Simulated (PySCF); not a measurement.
**Simulated characterisation data**

Calculated, not measured (PySCF 2.14.0 with density-fitted response routines): NMR shieldings at PBE0/pcSseg-1/GIAO, geometry: GFN2-xTB. Non-relativistic Hamiltonian, rapidly exchanging positions averaged, no solvent, a single conformation.

δ = σ(ref) − σ, references computed at the same level: TMS for ¹H, ¹³C. Splittings of carbon signals by F and P are missing where no couplings were computed. Where no couplings were computed, multiplicities follow the n + 1 count of equivalent neighbours, and m marks all less simple cases (inequivalent or close neighbours, rings, F or P nearby). Shifts are as computed. Against solution values, carbons near 30 ppm lie about +3 ppm off and those near 130 ppm about +5 ppm. Of 1211 compounds with measured shifts, 218 miss one by over three times the rms of a fit or turn the order of signals round; such compounds aren't used in these exercises. OH and NH positions are gas-phase values without hydrogen bonding to other molecules.

Compound 1 (C8H14OSi). ¹H NMR (500 MHz, computed): δ 3.56 (s, 3H), 3.42 (d, 2H), 2.53 (m, 1H), 2.01 (s, 1H), 1.85 (m, 2H), 1.29 (m, 2H), 0.43 (s, 3H). ¹³C{¹H} NMR (computed): δ 102.8 (CH), 93.8 (C), 84.0 (CH2), 61.1 (CH3), 33.8 (CH), 22.2 (CH2), -1.2 (CH3). Structure: SMILES C(#C)[Si@]1(C)C[C@@H](COC)C1.

Compound 2 (C6H3F3). ¹H NMR (500 MHz, computed): δ 7.47 (m, 1H), 7.23 (m, 1H), 7.09 (m, 1H). ¹³C{¹H} NMR (computed): δ 167.8, 160.6, 156.7, 124.7, 116.9, 112.5. Structure: 1,2,4-trifluorobenzene (F-1).

Compound 3 (C5H9NSi). ¹H NMR (500 MHz, computed): δ 5.16 (m, 1H), 4.81 (m, 1H), 1.57 (m, 1H), 1.13 (d, 1H), 1.01 (m, 1H), 0.54 (m, 1H), 0.03 (m, 1H), -0.32 (br s, 2H). ¹³C{¹H} NMR (computed): δ 93.4 (C), 69.4 (CH), 13.9 (CH2), 9.1 (CH), 4.4 (CH). Structure: SMILES C#C[C@@H]1C[C@H]1[SiH2]N.

Timing: 3 timed runs behind this (PBE0/pcSseg-1 NMR shielding; inputs of 12 to 24 atoms) took 25 s to 1.8 min of wall time each, on one thread of Intel Xeon at 2.7 GHz (where recorded). Some hosts were shared with other jobs.
